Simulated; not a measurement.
Values are calculated unless marked as measured or tabulated.
Correlation energies from several functionals, in hartree. Species: Hs2+ [Rn] 5f14 6d5 7s1; B3+ [He]; Og [Rn] 5f14 6d10 7s2 7p6; N [He] 2s2 2p3; Am+ [Rn] 5f7 7s1. Level of theory: non-relativistic Kohn-Sham, PBE, spin-polarised, spherical densities, point nucleus (a radial shooting solver on a logarithmic mesh with Libxc functionals). Every spin shell is full or empty, so the densities are truly spherical. Functionals are evaluated on that one density, not self-consistently.

| functional | Hs2+ | B3+ | Og | N | Am+ |
|---|---|---|---|---|---|
| PW92 | -11.560 | -0.16252 | -12.886 | -0.42616 | -9.9795 |
| VWN5 | -11.605 | -0.16340 | -12.934 | -0.42858 | -10.019 |
| PZ | -11.570 | -0.16183 | -12.908 | -0.42060 | -9.9830 |
| Wigner | -5.6358 | -0.10593 | -6.4050 | -0.26713 | -4.9848 |
| Chachiyo | -11.443 | -0.15938 | -12.761 | -0.41254 | -9.8689 |
| PBE | -6.9925 | -0.046365 | -7.8584 | -0.17861 | -5.9499 |
| LYP | -5.8891 | -0.049926 | -6.5808 | -0.19242 | -5.1313 |
| PW91 | -7.4766 | -0.055216 | -8.3903 | -0.19689 | -6.3732 |
| AM05 | -10.971 | -0.14164 | -12.236 | -0.37988 | -9.4390 |
| OP (B88) | -5.8077 | -0.069175 | -6.4979 | -0.19313 | -5.0441 |
| revTPSS | -7.0273 | -0.049735 | -7.9072 | -0.19172 | -5.9907 |
| r2SCAN | -7.0469 | -0.042301 | -7.9113 | -0.18149 | -6.0244 |
| B95 | -8.7544 | -0.060212 | -9.8547 | -0.19051 | -7.4330 |
| Tao-Mo | -6.8685 | -0.032182 | -7.7220 | -0.15232 | -5.8346 |

Run times: 5 timed runs behind this needed 0.07 to 0.32 s of wall time each (median 0.28 s), on one thread (processor not recorded).
